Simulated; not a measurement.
`BO[SiH](C)F` + H₂Se → `C[SiH](F)[SeH]` + `BO`  (ligand exchange at the Si–O bond)

Gas-phase electronic energies from the program, PBE0-D4/def2-TZVP geometries. CCSD(T)/CBS is the MP2 limit (def2-TZVPP, def2-QZVPP) plus CCSD(T) − MP2 in def2-TZVPP, frozen cores. This one scheme is used for every species. DFT in def2-TZVPP. For Se outer-core shells are correlated without core-valence functions, which leaves a few kJ/mol of doubt a bond. Scalar relativity is left out up to krypton. One conformer a species, not always the lowest.

`BO[SiH](C)F`:

Z-matrix (Å, degrees):
```
Si
O 1 1.648
F 1 1.594 2 106.8
C 1 1.841 2 109.1 3 118.2
H 1 1.481 2 109.5 3 -115.9
B 2 1.349 1 132.4 3 102.9
H 4 1.093 1 110.6 2 63.5
H 4 1.092 1 110.6 2 -56.4
H 4 1.092 1 110.7 2 -176.6
H 6 1.198 2 118.1 1 -178.1
H 6 1.203 2 120.0 1 2.3
```

H₂Se:

Z-matrix (Å, degrees):
```
Se
H 1 1.467
H 1 1.467 2 91.2
```

`C[SiH](F)[SeH]`:

Z-matrix (Å, degrees):
```
C
Si 1 1.852
H 1 1.092 2 110.4
H 1 1.092 2 110.8 3 120.1
H 1 1.093 2 110.2 3 -120.1
F 2 1.602 1 107.7 3 176.8
Se 2 2.267 1 112.6 3 -60.7
H 2 1.482 1 113.7 3 58.2
H 7 1.469 2 92.9 1 -44.3
```

`BO`:

Cartesian coordinates in Å:
```
B 0.309 -0.221 0.182
O -0.805 -0.032 -0.553
H 0.692 -1.348 0.299
H 0.875 0.711 0.687
H -1.071 0.890 -0.616
```

```tsv
species	ωB97M-V energy (Eh)
`BO[SiH](C)F`	-531.29102
H₂Se	-2402.60522
`C[SiH](F)[SeH]`	-2831.97466
`BO`	-101.90653
```

Problem. Work out ΔE.

Solution. ΔE = (-2831.97466) + (-101.90653) − (-531.29102) − (-2402.60522) = 0.01505 Eh = +39.5 kJ/mol. CCSD(T)/CBS gives +38.2 kJ/mol.

Largest T1 diagnostic among the species: 0.014.

From PBE to PBE0 (25 % exact exchange), in def2-TZVPP and without D4, ΔE moves by +5.5 kJ/mol. In def2-TZVPP, CCSD(T) changes the Hartree–Fock value by −18.0 kJ/mol (the triples alone add −3.4 kJ/mol) and MP2 changes it by −22.4 kJ/mol.

Wall-clock times of runs on species here (3 to 11 atoms): PBE0-D4/def2-TZVPP single point (4 runs), 0.56 to 3.8 s each on 2 to 4 threads; wB97M-V/def2-TZVPP single point (4 runs), 1.8 to 11 s each on 2 to 4 threads; MP2/def2-QZVPP single point (2 runs), 18 to 24 s each on 4 threads; CCSD(T)/def2-TZVPP single point (4 runs), 1.4 s to 2.3 min each on 2 to 4 threads. They ran on AMD EPYC 7R13 or Arm Neoverse V2 (where recorded). Some hosts were shared, and the program was a development build.
